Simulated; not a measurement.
Consider the formal exchange of groups at the Al–C bond: `[AlH2][CH2][AlH2]` + `C=C(N)Cl` → `N/C(Cl)=[CH]/[AlH2]` + `[CH3][AlH2]`.

Calculated with an electronic-structure code (gas phase, PBE0-D4/def2-TZVP geometries, no zero-point term in ΔE). CBS: MP2 limit from def2 TZ/QZ plus the TZ coupled-cluster correction, frozen cores. This one scheme is used for every species. DFT in def2-TZVPP. B3LYP here is the variant with VWN-RPA as its local correlation; programs differ in this. Each species was taken in one conformer, which may not be the lowest.

`[AlH2][CH2][AlH2]`:

```xyz
9

Al    0.908    0.924    1.081
C    -0.553    0.433   -0.090
Al   -0.466   -1.269   -1.009
H     0.875    0.506    2.613
H     2.158    1.718    0.505
H    -1.465    0.421    0.521
H    -0.624    1.211   -0.860
H    -1.060   -2.575   -0.326
H     0.228   -1.369   -2.435
```

`C=C(N)Cl`:

Z-matrix (Å, degrees):
```
C
C 1 1.330
H 1 1.078 2 121.1
H 1 1.083 2 120.1 3 -178.8
N 2 1.378 1 127.5 3 173.9
Cl 2 1.734 1 120.5 3 -2.4
H 5 1.007 2 115.0 1 148.5
H 5 1.008 2 114.1 1 15.3
```

`N/C(Cl)=[CH]/[AlH2]`:

```xyz
10

N     2.011    0.480   -0.006
C     0.663    0.428   -0.193
Cl    0.135    1.728   -1.224
C    -0.194   -0.494    0.279
Al   -2.073   -0.649   -0.037
H     2.484    1.350   -0.173
H     2.392   -0.109    0.715
H     0.286   -1.238    0.918
H    -2.823   -1.857    0.674
H    -2.881    0.362   -0.953
```

`[CH3][AlH2]`:

Z-matrix (Å, degrees):
```
C
Al 1 1.950
H 1 1.093 2 112.5
H 1 1.093 2 112.6 3 123.1
H 1 1.097 2 109.5 3 -118.4
H 2 1.590 1 120.6 3 29.8
H 2 1.590 1 120.6 3 -151.5
```

(1) Is it downhill or uphill in electronic energy at CCSD(T)/CBS, and by how much? (An estimate is asked.)

(2) What do these levels give: r2SCAN-D4, PBE0-D4, B3LYP-D4, PBE, HF/def2-TZVPP, CCSD/def2-TZVPP? (Best estimate.)

Largest T1 diagnostic among the species: 0.012.

Answers

(1) The calculation gave: Nearly level: ΔE = -0.5 kcal/mol.

(2) The program gave: r2SCAN-D4 -1.8, PBE0-D4 -1.4, B3LYP-D4 -2.1, PBE -1.6, HF/def2-TZVPP -1.1, CCSD/def2-TZVPP -0.3 kcal/mol.

Wall-clock times of runs on species here (7 to 10 atoms): PBE0-D4/def2-TZVPP single point (4 runs), 1.2 to 3.1 s each on 2 to 4 threads; B3LYP-D4/def2-TZVPP single point (4 runs), 1.7 to 4.5 s each on 2 to 4 threads; r2SCAN-D4/def2-TZVPP single point (4 runs), 2.3 to 5 s each on 2 to 4 threads; PBE0-D4/def2-TZVP relaxation (4 runs), 4.3 to 30 s each on 2 to 4 threads; CCSD(T)/def2-TZVPP single point (4 runs), 6 s to 1.9 min each on 2 to 4 threads; PBE0-D4/def2-TZVP vibrational analysis (3 runs), 36 to 98 s each on 2 threads. They ran on Arm Neoverse V1 or Arm Neoverse V2 (where recorded). Some hosts were shared, and the program was a development build.
